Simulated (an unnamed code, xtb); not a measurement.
One start, two levels: [TiF3]+ (intended: SMILES [F][Ti+]([F])[F]), positions of Ti1 and F4 exchanged.

```xyz
4

Ti     0.6668     1.2033    -0.7563
F      0.9049    -1.1819     0.4989
F     -1.5444    -0.2354    -0.1543
F     -0.0272     0.2140     0.4118
```
Charge +1, spin multiplicity 1.

With GFN2-xTB (xtb) the first stationary point (minimum) lies 10.21 eV below the start; the intended bonds are there; point group C3v.

Problem. What does B3LYP (VWN5)/def2-TZVP, restricted as run in the unnamed code give from the same start?

Solution. The same connectivity: the first stationary point (minimum) lies 13.76 eV below the start; the intended bonds are there; point group C3v.
Bonds (Å): Ti1–F2 1.700, Ti1–F3 1.700, Ti1–F4 1.700; angles (°): F2–Ti1–F3 112.6, F2–Ti1–F4 112.6, F3–Ti1–F4 112.6. Bonds are judged by distance (1.2 times the sum of covalent radii, 1.32 for bridging hydrogen, 1.5 where pieces are held stiffly; atoms across a flat four-ring of two O, N, S or halogen bridges, and doubly bridged s-block atoms, are not joined).
